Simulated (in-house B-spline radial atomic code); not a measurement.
Orbital energies and mean radii along the 67-electron series, configuration 1s2 2s2 2p6 3s2 3p6 3d10 4s2 4p6 4d10 4f14 5s2 5p1/2(2) 5p3/2(3). The effective charge is n√(-2ε), a non-relativistic measure. Computed with a radial B-spline atomic code at the basis-set limit: Dirac-Hartree-Fock, jj configuration that fills j = l - 1/2 first, finite nuclei.

```
  ion    Z  energy of 5p3/2 (Eh)  mean radius of 5p3/2 (bohr)  energy of 4f7/2 (Eh)  mean radius of 4f7/2 (bohr)  energy of 4d3/2 (Eh)  mean radius of 4d3/2 (bohr)  effective charge of 5p3/2
 U25+   92                -27.59                      0.70391               -36.816                       0.3478               -51.726                      0.34719                     37.141
Np26+   93               -29.261                      0.68875               -39.186                      0.34066               -54.499                      0.34107                      38.25
Pu27+   94                     ?                            ?                     ?                            ?                     ?                            ?                          ?
Am28+   95                     ?                            ?                     ?                            ?                     ?                            ?                          ?
Cm29+   96               -34.539                      0.64708               -46.674                      0.32103               -63.232                      0.32387                     41.557
Bk30+   97               -36.387                      0.63431               -49.295                      0.31502               -66.281                      0.31849                     42.654
Cf31+   98                     ?                            ?                     ?                            ?                     ?                            ?                          ?
Es32+   99               -40.214                      0.61027               -54.724                      0.30372               -72.588                      0.30822                     44.841
Fm33+  100               -42.194                      0.59893               -57.531                      0.29838               -75.846                      0.30331                     45.931
Md34+  101               -44.218                      0.58801                 -60.4                      0.29325               -79.173                      0.29854                      47.02
No35+  102               -46.286                      0.57748               -63.331                      0.28831                -82.57                      0.29391                     48.107
Lr36+  103               -48.399                      0.56732               -66.323                      0.28354               -86.037                      0.28941                     49.193
```

Fill in the row of Pu27+.

energy of 5p3/2 (Eh): -30.976; mean radius of 5p3/2 (bohr): 0.67426; energy of 4f7/2 (Eh): -41.62; mean radius of 4f7/2 (bohr): 0.33382; energy of 4d3/2 (Eh): -57.341; mean radius of 4d3/2 (bohr): 0.33515; effective charge of 5p3/2: 39.355.

Fill in the row of Am28+.

energy of 5p3/2 (Eh): -32.736; mean radius of 5p3/2 (bohr): 0.66038; energy of 4f7/2 (Eh): -44.116; mean radius of 4f7/2 (bohr): 0.32729; energy of 4d3/2 (Eh): -60.252; mean radius of 4d3/2 (bohr): 0.32942; effective charge of 5p3/2: 40.457.

Fill in the row of Cf31+.

energy of 5p3/2 (Eh): -38.278; mean radius of 5p3/2 (bohr): 0.62205; energy of 4f7/2 (Eh): -51.978; mean radius of 4f7/2 (bohr): 0.30926; energy of 4d3/2 (Eh): -69.4; mean radius of 4d3/2 (bohr): 0.31327; effective charge of 5p3/2: 43.748.

How does the screening of 5p3/2 change?

Z less the effective charge goes from 54.86 at Z = 92 to 53.81 at Z = 103; as the effective charge is taken from the energy by the non-relativistic formula, relativistic binding enters this too.

Cost: 12 timed runs behind this needed 0.65 to 2.4 s of wall time each (median 1 s), on one thread (processor not recorded).
